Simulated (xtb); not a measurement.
C4H9Cl, charge +1, doublet, geometry from GFN2-xTB (a state made from the parent by changing its charge; the spin is typed, not shown lowest). Base run: xtb with GFN1-xTB.

Here is a job for xtb.
```
$ xtb mol.xyz --gfn 1 --chrg 1 --uhf 1 --json

# file mol.xyz
14

C     -0.35803721     1.42919133    -0.66345402
C     -0.01241224    -0.07450110    -0.33139039
C      1.31357077    -0.40822820    -0.97257391
C     -1.17741942    -0.93407452    -0.76105632
Cl     0.12768531    -0.02109610     1.45127205
H     -0.46140612     1.48330987    -1.74626188
H     -1.29077598     1.72560022    -0.19253743
H      0.43992807     2.09095065    -0.33949680
H      2.11353085     0.25924918    -0.65572346
H      1.62046295    -1.41998125    -0.69775470
H      1.22826438    -0.35729178    -2.05588240
H     -1.29587609    -0.89013610    -1.84154992
H     -2.11539944    -0.63347510    -0.29663208
H     -1.00359029    -1.97391709    -0.47493833
```

Each row names what was changed in the base input (with any setting that the change needs).

| change | ΔE vs base (kcal/mol) | SCF cycles |
|---|---|---|
| base | 0.000 | 11 |
| charge = 1; multiplicity = 4 | 156.2 | 13 |
| charge = 2; multiplicity = 1 | 484.3 | 14 |
| charge = 2; multiplicity = 3 | 491.9 | 18 |
| charge = 1; multiplicity = 6 | 389.6 | 32 |
| charge = 3; multiplicity = 2 | 1112.3 | 27 |
| charge = 0; multiplicity = 1 | -346.8 | 9 |

All states are at the same geometry, so the differences are vertical. In GFN-xTB differences between charges lack an empirical shift and aren't ionisation energies, and spin states lack spin polarisation.
